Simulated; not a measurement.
Spin states of [FGe]+, started from a rough xTB geometry. Each multiplicity (1, 3) was relaxed separately, from its own PBE0/def2-TZVP geometry; that of the singlet:

```xyz
2

F      0.0669    -0.0304    -0.8349
Ge    -0.0669     0.0304     0.8349
```

Charge 1. Energies are electronic, without zero-point terms. Only these multiplicities were tried. The multiplicity alone is fixed; the spatial state is the one that the search reached.

**Question.** Which multiplicity is lowest with frozen-core CCSD(T)/def2-TZVP (unrestricted), and by how much?

**Answer.** Singlet < triplet. The singlet lies lowest; the triplet follows 113.8 kcal/mol above it.

```tsv
state	ΔE (kcal/mol)	<S²> of the reference	point group	bonding	Hessian
singlet	0.0	0.00	C∞v	same bonds	minimum
triplet	113.8	2.01	C∞v	same bonds	minimum
```

- singlet: Bonds (Å): F1–Ge2 1.674.
- triplet: Bonds (Å): F1–Ge2 1.698.
